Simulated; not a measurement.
Ionisation ladder of ruthenium, from Ru25+ to Ru32+. Each ion is in the ground configuration listed by NIST, and IE = E(next ion) - E(this ion). Calculated with a radial shooting solver on a logarithmic mesh with Libxc functionals: Dirac Kohn-Sham, BLYP, spin-unpolarised, spherical densities, point nucleus; open shells fill j = l - 1/2 first.

species  configuration  IE, Delta-SCF (eV)  -e(HOMO) (eV)   HOMO  <r> HOMO (bohr)  IE, NIST (eV)       kind  error (eV)
Ru25+         [Ar] 3d1              1254.5         1218.9  3d3/2            0.321           1253     theory        +1.5
Ru26+             [Ar]              1450.6         1418.7  3p3/2            0.357           1447  semi-emp.        +3.6
Ru27+     [Ne] 3s2 3p5              1515.0         1482.7  3p3/2            0.354           1507  semi-emp.        +8.3
Ru28+     [Ne] 3s2 3p4              1580.0         1547.4  3p3/2            0.351           1577  semi-emp.        +3.0
Ru29+     [Ne] 3s2 3p3              1645.6         1612.8  3p3/2            0.348           1659  semi-emp.       -13.4
Ru30+     [Ne] 3s2 3p2              1744.8         1711.0  3p1/2            0.338           1743  semi-emp.        +1.8
Ru31+     [Ne] 3s2 3p1              1812.5         1778.6  3p1/2            0.335           1794  semi-emp.       +18.5
Ru32+         [Ne] 3s2              1952.5         1920.5  3s1/2            0.348           1949  semi-emp.        +3.5

Reference values: NIST Atomic Spectra Database (exp. = measured, semi-emp. = semi-empirical, theory = theoretical value adopted there). Errors are taken from the NIST values before rounding. The ionisation energy per charge of the ion left behind rises most, in proportion, at Ru26+ ([Ar]), from 48.249 to 53.728 eV. Against the entries that are not theoretical the mean signed error is +0.2 % and the largest +1.0 %. Spin polarisation and multiplet splitting are left out, so open shells lie too high by an amount that depends on their filling.

Beside tabulated values, note that spin-unpolarised runs miss the spin-polarisation part of the exchange energy of open shells.

Cost: 9 timed runs behind this took 0.06 to 3.2 s of wall time each (median 0.06 s), on one thread (processor not recorded).
